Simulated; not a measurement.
trans-PtMe(PMe3)2Cl (C₇H₂₁ClP₂Pt) was relaxed with PBE0-D4 (def2-SVP) in these states: neutral singlet, neutral triplet. The geometries follow in no particular order.

In the def2 sets Pt takes a core potential; there is no spin–orbit coupling.

A:

| atom | x (Å) | y (Å) | z (Å) |
| --- | --- | --- | --- |
| Pt1 | 0.030 | -0.159 | -0.102 |
| C2 | 0.620 | -1.100 | 1.781 |
| H3 | -0.056 | -1.933 | 2.026 |
| H4 | 0.557 | -0.325 | 2.560 |
| H5 | 1.649 | -1.485 | 1.713 |
| P6 | 2.132 | 0.659 | -0.662 |
| C7 | 3.345 | -0.488 | -1.410 |
| C8 | 2.092 | 2.092 | -1.792 |
| C9 | 2.993 | 1.319 | 0.805 |
| H10 | 4.317 | 0.003 | -1.572 |
| H11 | 2.956 | -0.854 | -2.371 |
| H12 | 3.482 | -1.351 | -0.742 |
| H13 | 1.707 | 1.776 | -2.772 |
| H14 | 1.387 | 2.818 | -1.359 |
| H15 | 3.086 | 2.550 | -1.910 |
| H16 | 2.321 | 2.059 | 1.266 |
| H17 | 3.159 | 0.508 | 1.528 |
| H18 | 3.954 | 1.786 | 0.540 |
| Cl19 | -0.510 | 2.112 | 0.773 |
| P20 | -2.235 | -0.654 | 0.036 |
| C21 | -3.296 | 0.458 | -0.950 |
| C22 | -2.791 | -2.338 | -0.408 |
| C23 | -2.859 | -0.413 | 1.734 |
| H24 | -4.366 | 0.298 | -0.742 |
| H25 | -3.096 | 0.303 | -2.020 |
| H26 | -3.008 | 1.487 | -0.687 |
| H27 | -2.557 | -2.534 | -1.464 |
| H28 | -2.246 | -3.070 | 0.207 |
| H29 | -3.873 | -2.463 | -0.244 |
| H30 | -2.353 | -1.113 | 2.413 |
| H31 | -2.592 | 0.611 | 2.032 |
| H32 | -3.949 | -0.559 | 1.793 |

B:

```xyz
32

Pt    0.020   -0.013   -0.010
C     0.608   -1.812   -0.800
H     1.038   -1.737   -1.811
H    -0.254   -2.501   -0.865
H     1.370   -2.296   -0.164
P    -0.513   -0.962    2.017
C    -0.249   -2.751    2.280
C     0.383   -0.172    3.395
C    -2.270   -0.702    2.431
H    -0.580   -3.051    3.285
H     0.819   -2.986    2.164
H    -0.808   -3.321    1.525
H     1.460   -0.366    3.289
H     0.211    0.911    3.306
H     0.032   -0.542    4.370
H    -2.462    0.376    2.334
H    -2.899   -1.239    1.706
H    -2.501   -1.047    3.451
Cl   -0.716    2.113    0.978
P     0.444    1.211   -1.912
C     1.616    2.570   -1.589
C     1.113    0.400   -3.408
C    -1.057    2.059   -2.507
H     1.720    3.230   -2.464
H     2.596    2.151   -1.320
H     1.224    3.130   -0.726
H     2.084   -0.062   -3.177
H     0.425   -0.392   -3.740
H     1.243    1.132   -4.219
H    -1.795    1.311   -2.831
H    -1.470    2.612   -1.650
H    -0.832    2.745   -3.338
```

Question: Judge from the bond lengths which geometry belongs to which state (an estimate).

Answer: A is the neutral triplet (Pt1–C2 2.185 Å, Pt1–Cl19 2.493 Å, Pt1–P6 2.323 Å); B is the neutral singlet (Pt1–C2 2.051 Å, Pt1–Cl19 2.457 Å, Pt1–P6 2.301 Å).

The name describes the singlet; other states may take another shape.

Run times: of two timed runs behind this (PBE0-D4/def2-SVP relaxation; inputs of 32 atoms), the shorter took 61 s of wall time and the longer 13 min, on 6 threads of Intel Xeon at 2.7 GHz. Launch command: `dft run in.yaml --threads 6 --pin off --events-out ev --progress --plain --max-ram 7833MiB`. The hosts were shared with other jobs. The program was a development build.
